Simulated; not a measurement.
Task: Isoelectronic series with 71 electrons, all held in the configuration [Xe] 4f14 5d1 6s2, which need not be the ground one along the series. Calculated with a radial shooting solver on a logarithmic mesh with Libxc functionals: scalar-relativistic Kohn-Sham, LDA (Slater exchange, Perdew-Wang correlation), spin-polarised, spherical densities, point nucleus; open shells are filled with parallel spins first (spin-orbit coupling, left out, can overturn this in heavy ions). Total energies (hartree) and orbital eigenvalues (hartree) (* marks an orbital that is empty in some or all of the ions):

ion,E (hartree),5d down*,5d up,6s down,6s up
Lu,-14554.5265,-0.06102,-0.07699,-0.16816,-0.18247
W3+,-16130.9598,-1.32140,-1.34802,-1.15117,-1.16789
Ir6+,-17807.7624,-3.18937,-3.22192,-2.56691,-2.58545
Hg9+,-19587.2745,-5.53045,-5.56798,-4.34177,-4.36219
Bi12+,-21472.4608,-8.30415,-8.34620,-6.45401,-6.47637
Rn15+,-23466.8162,-11.49063,-11.53695,-8.89542,-8.91979
Ac18+,-25574.3940,-15.07848,-15.12891,-11.66424,-11.69069
Am24+,-30148.7221,-23.43248,-23.49086,-18.19618,-18.22705
Cf27+,-32627.2724,-28.19115,-28.25342,-21.97247,-22.00573
Md30+,-35243.0385,-33.33474,-33.40087,-26.10212,-26.13789
Rf33+,-38004.9890,-38.86209,-38.93207,-30.59848,-30.63693
Bh36+,-40924.0071,-44.77256,-44.84637,-35.47822,-35.51955
Ds39+,-44013.5499,-51.06581,-51.14345,-40.76220,-40.80664
Lv45+,-50777.4681,-64.79991,-64.88522,-52.65544,-52.70697

Estimate the row of U21+.

Result: E (hartree) -27799.8823; 5d down* -19.06061; 5d up -19.11505; 6s down -14.76274; 6s up -14.79135.

Run times: 15 timed runs behind this took 0.24 to 0.28 s of wall time each (median 0.25 s), on one thread (processor not recorded).
